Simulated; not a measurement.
Reactions of BCl2H2InO, SMILES `[OH][InH][B](Cl)Cl`.

Computed with an electronic-structure code on PBE0-D4/def2-TZVP structures; ΔE is electronic, products minus reactants. CBS: MP2 limit from def2 TZ/QZ plus the TZ coupled-cluster correction, frozen cores. This one scheme is used for every species, atoms too. DFT in def2-TZVPP. B3LYP here is the variant with VWN-RPA as its local correlation; programs differ in this. No spin–orbit coupling; open shells (•) take unrestricted orbitals. Spin–orbit coupling would lower the free atoms: a little for B, Cl, O; strongly for In. def2 core potentials past Kr. Bonds to Br, In are less sure, by a few kJ/mol each and by 10 to 20 or more in all where they break to atoms, as the def2 sets lack core-valence functions. Scalar relativity is left out up to krypton. One conformer a species, not always the lowest.

```
                                                  reaction  B3LYP-D4 (kJ/mol)  CCSD(T)/CBS(def2) (kJ/mol)
 `[OH][InH][B](Cl)Cl` + CH₃SH → `CSB(Cl)Cl` + `[OH][InH2]`                -87                         -82
    `[OH][InH][B](Cl)Cl` + H–F → `FB(Cl)Cl` + `[OH][InH2]`               -144                        -128
`[OH][InH][B](Cl)Cl` + CH₃NH₂ → `CNB(Cl)Cl` + `[OH][InH2]`               -145                        -138
        `[OH][InH][B](Cl)Cl` + H₂ → `[OH][InH2]` + `ClBCl`                -28                         -22
    `[OH][InH][B](Cl)Cl` + HBr → `[OH][InH][Br]` + `ClBCl`               -143                        -144
       `[OH][InH][B](Cl)Cl` → B• + 2 Cl• + 2 H• + In• + O•               2063                        2108
    `[OH][InH][B](Cl)Cl` + H₂S → `SB(Cl)Cl` + `[OH][InH2]`                -76                         -70
   `[OH][InH][B](Cl)Cl` + HBr → `ClB(Cl)Br` + `[OH][InH2]`                -70                         -67
    `[OH][InH][B](Cl)Cl` + H₂O → `[OH][InH][OH]` + `ClBCl`                -41                         -39
          `[OH][InH][B](Cl)Cl` → `Cl[B]Cl`• + `[OH][InH]`•                259                         292
```

Largest T1 diagnostic: 0.021, for `[OH][InH]`•.

Wall-clock times of runs on species here (2 to 9 atoms): PBE0-D4/def2-TZVPP single point (19 runs), 0.05 to 3.2 s each on 2 to 4 threads; B3LYP-D4/def2-TZVPP single point (19 runs), 0.1 to 6.5 s each on 2 to 4 threads; CCSD(T)/def2-TZVPP single point (19 runs), 0.1 to 94 s each on 2 to 4 threads, plus one NVIDIA H100 GPU for one of the runs; PBE0-D4/def2-TZVP relaxation (19 runs), 0.15 to 28 s each on 2 to 4 threads; PBE0-D4/def2-TZVP vibrational analysis (19 runs), 0.15 s to 1.7 min each on 2 to 4 threads. They ran on various AMD EPYC, Arm Neoverse and Intel Xeon processors (where recorded). Some hosts and some GPUs were shared, and the program was a development build.
